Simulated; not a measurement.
Reactions of C2H6OSn, SMILES `C[CH2][Sn][OH]`.

Gas-phase electronic energies from the program, PBE0-D4/def2-TZVP geometries. CBS: MP2 limit from def2 TZ/QZ plus the TZ coupled-cluster correction, frozen cores. This one scheme is used for every species. Functionals use def2-TZVPP. Elements past krypton have def2 core potentials. For Br, In, Li, Sn outer-core shells are correlated without core-valence functions, which leaves a few kJ/mol of doubt a bond. Scalar relativity is left out up to krypton. Each species was taken in one conformer, which may not be the lowest.

```csv
reaction,CCSD(T)/CBS(def2) (kJ/mol)
`C[CH2][Sn][OH]` + `[F][Zn-]1[O]C(C(F)(F)F)=CC(C(F)(F)F)=[O+]1` → `[OH][Sn-]1[O]C(C(F)(F)F)=CC(C(F)(F)F)=[O+]1` + `C[CH2][Zn][F]`,?
`C[CH2][Sn][OH]` + `[Cl][In]([Cl])[Br]` → `C[CH2][Sn][Cl]` + `[OH][In]([Cl])[Br]`,?
`C[CH2][Sn][OH]` + CH₄ → `[CH3][Sn][OH]` + `CC`,-3
`C[CH2][Sn][OH]` + `[Li][OH]` → `[Li][O]C` + `[CH3][Sn][OH]`,46
`C[CH2][Sn][OH]` + H₂S → `[OH][Sn][SH]` + `CC`,-137
`C[CH2][Sn][OH]` + CH₃SH → `C[S][Sn][OH]` + `CC`,-136
`C[CH2][Sn][OH]` + `[CH3][In]([OH])[F]` → `C[O][In]([CH3])[F]` + `[CH3][Sn][OH]`,44
`C[CH2][Sn][OH]` + CH₄ → `C[CH2][Sn][CH3]` + H₂O,100
```

(1) Fill in the missing values. (Estimate.)

Largest T1 diagnostic: 0.017, for `[OH][Sn][SH]`.

Answers

(1) Computed: `C[CH2][Sn][OH]` + `[F][Zn-]1[O]C(C(F)(F)F)=CC(C(F)(F)F)=[O+]1` → `[OH][Sn-]1[O]C(C(F)(F)F)=CC(C(F)(F)F)=[O+]1` + `C[CH2][Zn][F]`: -49.0 kJ/mol; `C[CH2][Sn][OH]` + `[Cl][In]([Cl])[Br]` → `C[CH2][Sn][Cl]` + `[OH][In]([Cl])[Br]`: +9.5 kJ/mol.

Wall times of runs on species here (3 to 17 atoms): PBE0-D4/def2-TZVPP single point (20 runs), 0.2 to 8.5 s each on 2 to 11 threads, plus one NVIDIA H100 GPU for 2 of the runs; PBE0-D4/def2-TZVP vibrational analysis (19 runs), 0.8 s to 2.9 min each on 2 to 11 threads, plus one NVIDIA H100 GPU for 2 of the runs. They ran on various AMD EPYC, Arm Neoverse and Intel Xeon processors (where recorded). Some hosts and some GPUs were shared, so the times are rough. The program was a development build.
